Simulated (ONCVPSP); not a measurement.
# Cutoff test, thulium (Tm), ONCV

thulium (Tm), optimised norm-conserving Vanderbilt (ONCV), made with ONCVPSP 4.0.1 (PBE, scalar-relativistic). Core [Kr] 4d10, reference 4f13 5s2 5p6 6s2. Waves: 5s+6s: rc 2.40 bohr, ncon 3, nbas 6, qcut 5.6 1/bohr, 2 projectors; 5p: rc 1.90 bohr, ncon 4, nbas 7, qcut 9.2 1/bohr, 2 projectors, debl 1.1 Ha; d scattering state at 0.43 Ha: rc 1.95 bohr, ncon 4, nbas 7, qcut 5.8 1/bohr, 1 projector; 4f: rc 1.10 bohr, ncon 5, nbas 9, qcut 17.3 1/bohr, local. Local part: the f channel. Core correction: none.

In the d channel the program set the typed energies aside and used 0.050 Ha.

**Question.** For each optimised wave give the share of its norm inside rc, the residual kinetic energy above qcut (Ha) and the cutoffs (Ha) for errors of 10, 1, 0.1 and 0.01 mHa per electron.

**Answer.**

```
         wave  norm inside rc  residual KE  10 mHa  1 mHa  0.1 mHa     0.01 mHa
           5s           0.988      2.9e-07     3.5    7.1     10.7         12.9
           6s           0.108      1.9e-07     2.7    6.3     10.4         12.7
           5p           0.812      2.6e-08    16.1   23.2     28.7         33.0
p projector 2           0.063      5.2e-09     5.8   19.0     25.5         30.6
d projector 1           0.397      5.7e-07     7.4   10.3     12.7         14.7
           4f           0.804      9.8e-05   110.7  125.9    148.2  not reached
```

The occupied waves need 126 Ha and 148 Ha for 1 and 0.1 mHa. Note: ghosts flagged at negative energy: s at -557.9 eV, p at -287.7 eV, d at -96.6 eV; no localised positive-energy state flagged. A true bound ghost makes a file unfit for plane-wave use. Tests left out (the all-electron energies of this program are off by 10 to 40 meV for near-neutral 4f atoms).

Run time: the ONCVPSP run behind this took 4.8 s on one thread (processor not recorded).
